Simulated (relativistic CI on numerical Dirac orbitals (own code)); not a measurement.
## Calculated levels, Bh⁸⁹⁺

Method of calculation: Dirac-Coulomb-Breit CI, orbitals from a KLI potential per configuration, QED by a radiative potential, unscaled Slater integrals (own radial code, finite nucleus).

CI space (outside the closed core [Ne]): 3s2 3p6, 3s2 3p5 3d, 3s 3p6 3d, 3s2 3p5 4s, 3s2 3p5 4p, 3s2 3p5 4d, 3s2 3p5 4f, 3s 3p6 4s, 3p6 3d2, 3p5 3d3, 3p5 3d2 4s, 3p5 3d2 4p, 3p5 3d2 4d, 3p5 3d2 4f, 3p6 3d 4s, 3p5 3d 4s2, 3p5 3d 4s 4p, 3p5 3d 4s 4d, 3p5 3d 4s 4f. Double excitations out of closed p, d and f shells are left out; levels of such configurations are missing from the list, as are those of other unlisted configurations, and high levels can miss mixing partners.

```csv
No.,Configuration,Term,J,E (Ry),%,Lifetime (s),jj configuration (%)
1,3s2 3p6,1S,0,0.000,100,,closed (100)
2,3s2 3p5 3d,3P°,0,28.485,100,,3p3/2^3 3d3/2 (100)
3,3s2 3p5 3d,3P°,1,29.979,59,2.61e-11,3p3/2^3 3d3/2 (100)
4,3s2 3p5 3d,3F°,3,30.068,54,1.27e-01,3p3/2^3 3d3/2 (100)
5,3s2 3p5 3d,3D°,2,30.666,53,1.61e-04,3p3/2^3 3d3/2 (100)
6,3s2 3p5 3d,3F°,4,60.771,100,2.48e-09,3p3/2^3 3d5/2 (100)
7,3s2 3p5 3d,1D°,2,61.511,47,2.29e-09,3p3/2^3 3d5/2 (100)
8,3s2 3p5 3d,3D°,3,62.774,71,2.17e-09,3p3/2^3 3d5/2 (100)
9,3s2 3p5 3d,1P°,1,66.230,60,1.50e-13,3p3/2^3 3d5/2 (99)
10,3s2 3p5 3d,3F°,2,195.386,74,9.26e-12,3p1/2 3p3/2^4 3d3/2 (100)
11,3s2 3p5 3d,3D°,1,200.015,48,9.95e-15,3p1/2 3p3/2^4 3d3/2 (100)
12,3s 3p6 3d,3D,1,225.023,100,5.94e-15,3s 3d3/2 (100)
13,3s 3p6 3d,3D,2,225.946,64,5.85e-15,3s 3d3/2 (100)
14,3s2 3p5 3d,3P°,2,227.282,47,9.14e-12,3p1/2 3p3/2^4 3d5/2 (100)
15,3s2 3p5 3d,3F°,3,227.839,44,9.12e-12,3p1/2 3p3/2^4 3d5/2 (100)
16,3s 3p6 3d,3D,3,256.535,100,5.89e-15,3s 3d5/2 (100)
17,3s 3p6 3d,1D,2,258.343,64,5.93e-15,3s 3d5/2 (100)
18,3s2 3p5 4s,3P°,2,387.989,100,1.36e-12,3p3/2^3 4s (100)
19,3s2 3p5 4s,1P°,1,388.502,66,4.37e-15,3p3/2^3 4s (100)
20,3s2 3p5 4p,3P,1,399.283,50,7.62e-15,3p3/2^3 4p1/2 (100)
21,3s2 3p5 4p,3D,2,399.440,50,7.62e-15,3p3/2^3 4p1/2 (100)
22,3p6 3d2,3F,2,452.013,69,,3d3/2^2 (100)
23,3p6 3d2,3P,0,455.155,63,,3d3/2^2 (100)
24,3s2 3p5 4p,1P,1,464.008,56,1.33e-14,3p3/2^3 4p3/2 (100)
25,3s2 3p5 4p,3D,3,464.013,100,1.32e-14,3p3/2^3 4p3/2 (100)
26,3s2 3p5 4p,3P,2,464.750,67,1.29e-14,3p3/2^3 4p3/2 (100)
27,3s2 3p5 4p,1S,0,467.350,65,1.43e-14,3p3/2^3 4p3/2 (100)
28,3s2 3p5 4d,3P°,0,477.214,100,5.25e-14,3p3/2^3 4d3/2 (100)
29,3s2 3p5 4d,3P°,1,477.781,56,8.26e-15,3p3/2^3 4d3/2 (100)
30,3s2 3p5 4d,3F°,3,477.788,53,5.25e-14,3p3/2^3 4d3/2 (100)
```

Energies count from the lowest computed level; ° marks odd parity; lifetimes are radiative, by E1, M1, E2, M2, E3 decay to levels of this space only; some are left blank where a channel outside the calculation adds to the decay or the decay crosses a small, uncertain gap. Filled j subshells are mostly left out of the jj labels.

The mean weight of the leading LS term, summed over parents, in these 30 levels is 69 %, and that of the leading jj configuration (from the same eigenvectors) 100 %, so jj coupling describes them better and the LS labels are nominal.

At this charge energies of transitions that change n are usually good to better than 1 %, and those within a shell (Δn = 0) to a few per cent.

LS names give the leading component of a level, which can be under half, so a name can repeat, a term be missing and a line seem to break the LS rules.

Run time: the run behind this took 1.6 s of wall time on one thread of Intel Xeon Platinum 8375C (Ice Lake). The host was shared with other jobs.
